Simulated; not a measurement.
Species: Yb4+. Configuration: [Xe] 4f12.

Method: scalar-relativistic Kohn-Sham, PBE, spin-polarised, spherical densities, point nucleus; open shells are filled with parallel spins first (spin-orbit coupling, left out, can overturn this in heavy ions); computed with a radial shooting solver on a logarithmic mesh with Libxc functionals.

Energy parts (hartree):
| part | energy |
|---|---|
| total | -14056.4642 |
| kinetic | 15321.2168 |
| electron-nucleus | -34471.1032 |
| Hartree | 5384.2793 |
| exchange-correlation | -290.8571 |

Orbitals (lengths in bohr, moments of r in powers of bohr):
| orbital | occ. | eigenvalue (hartree) | <r^2> | <r^4> |
|---|---|---|---|---|
| 1s up | 1 | -2252.767 | 0.0005297 | 7.550e-07 |
| 1s down | 1 | -2252.767 | 0.0005297 | 7.550e-07 |
| 2s up | 1 | -383.3921 | 0.008209 | 0.0001161 |
| 2s down | 1 | -383.3911 | 0.008209 | 0.0001161 |
| 2p up | 3 | -338.1034 | 0.006715 | 0.00008921 |
| 2p down | 3 | -338.1027 | 0.006715 | 0.00008920 |
| 3s up | 1 | -88.08272 | 0.05369 | 0.004344 |
| 3s down | 1 | -88.04626 | 0.05367 | 0.004340 |
| 3p up | 3 | -74.43396 | 0.05422 | 0.004615 |
| 3p down | 3 | -74.39745 | 0.05419 | 0.004610 |
| 3d up | 5 | -57.82197 | 0.04513 | 0.003601 |
| 3d down | 5 | -57.79417 | 0.04509 | 0.003594 |
| 4s up | 1 | -19.03347 | 0.2677 | 0.1041 |
| 4s down | 1 | -18.96048 | 0.2678 | 0.1042 |
| 4p up | 3 | -14.54293 | 0.3037 | 0.1378 |
| 4p down | 3 | -14.47150 | 0.3039 | 0.1381 |
| 4d up | 5 | -8.63359 | 0.3589 | 0.2091 |
| 4d down | 5 | -8.56372 | 0.3595 | 0.2101 |
| 4f up | 7 | -2.13067 | 0.6121 | 0.9146 |
| 4f down | 5 | -2.06656 | 0.6256 | 0.9690 |
| 5s up | 1 | -3.81989 | 1.509 | 3.326 |
| 5s down | 1 | -3.78873 | 1.521 | 3.379 |
| 5p up | 3 | -2.71578 | 2.021 | 6.132 |
| 5p down | 3 | -2.69332 | 2.040 | 6.250 |
| 5d up | 0 | -1.41953 | 3.839 | 23.44 |
| 5d down | 0 | -1.40924 | 3.887 | 24.02 |
| 6s up | 0 | -1.26536 | 7.767 | 83.96 |
| 6s down | 0 | -1.26042 | 7.819 | 85.08 |

The highest occupied level is 4f down at -56.234 eV. The density falls to 0.001 e/bohr^3 at r = 2.93 bohr. Summed over all electrons, <r^2> = 29.52 bohr^2, which gives a Langevin (diamagnetic) susceptibility term of -23.4 x 10^-6 cm^3/mol. Spin moment in Bohr magnetons: 2.

The run behind this took 0.3 s of wall time on one thread (processor not recorded).
